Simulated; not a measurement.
Consider the formal exchange of groups at a B–Si bond: `F[B]([AlH2])[SiH3]` + `NC(F)OCF` → `NC(F)[B](F)[AlH2]` + `FCO[SiH3]`.

Gas-phase electronic energies from the program, PBE0-D4/def2-TZVP geometries. CCSD(T)/CBS adds triple-zeta CCSD(T) − MP2 to the extrapolated MP2 energy (def2 sets, frozen cores). Functionals use def2-TZVPP. HSE06 is defined as in plane-wave codes. One conformer a species, not always the lowest. Close contacts that the SMILES don't draw, and that count in the energies: Al···N 2.15 Å in `NC(F)[B](F)[AlH2]`.

```tsv
level	ΔE (kJ/mol)	difference from CCSD(T)/CBS
revPBE-D4	-155.6	21.3
r2SCAN0-D4	-173.3	3.6
HSE06-D4	-162.8	14.1
CAM-B3LYP-D4	-171.5	5.4
ωB97X-V	-168.5	8.4
PBE-QIDH	-174.8	2.1
MP2/def2-TZVPP	-185.2	-8.3
CCSD/def2-TZVPP	-174.0	2.9
MP2/def2-QZVPP	-188.0	-11.1
CCSD/CBS(def2)	-177.8	-0.9
CCSD(T)/CBS	-176.9	0
```

(1) What do rigid-rotor, harmonic-oscillator terms from PBE0-D4/def2-TZVP frequencies (298.15 K, 1 bar) make of the CCSD(T)/CBS value? (Estimate.)

Largest T1 diagnostic among the species: 0.015.

Results:

(1) Computed: ΔZPE = +5.8 kJ/mol, ΔH = -174.2 kJ/mol, ΔS = -36 J/(mol·K), ΔG = -163.3 kJ/mol. Modes under 50 cm⁻¹ make the entropy rough.

In def2-TZVPP, CCSD(T) changes the Hartree–Fock value by −3.4 kJ/mol (the triples alone add +0.9 kJ/mol) and MP2 changes it by −15.5 kJ/mol. From BLYP to BHLYP (50 % exact exchange), in def2-TZVPP and without D4, ΔE moves by −18.4 kJ/mol.

CCSD(T)/CBS has its own doubt, a few kJ/mol and more with outer-core shells, so smaller differences from it don't rank the levels.

Wall times of runs on species here (9 to 11 atoms): revPBE-D4/def2-TZVPP single point (4 runs), 1.6 to 3.1 s each; CAM-B3LYP-D4/def2-TZVPP single point (4 runs), 2.9 to 4.5 s each; MP2/def2-QZVPP single point (4 runs), 22 to 29 s each; CCSD(T)/def2-TZVPP single point (4 runs), 74 s to 4.6 min each. They ran on 2 to 4 threads of Arm Neoverse V1 or Intel Xeon Platinum 8488C (where recorded). Some hosts were shared, so the times are rough. The program was a development build.
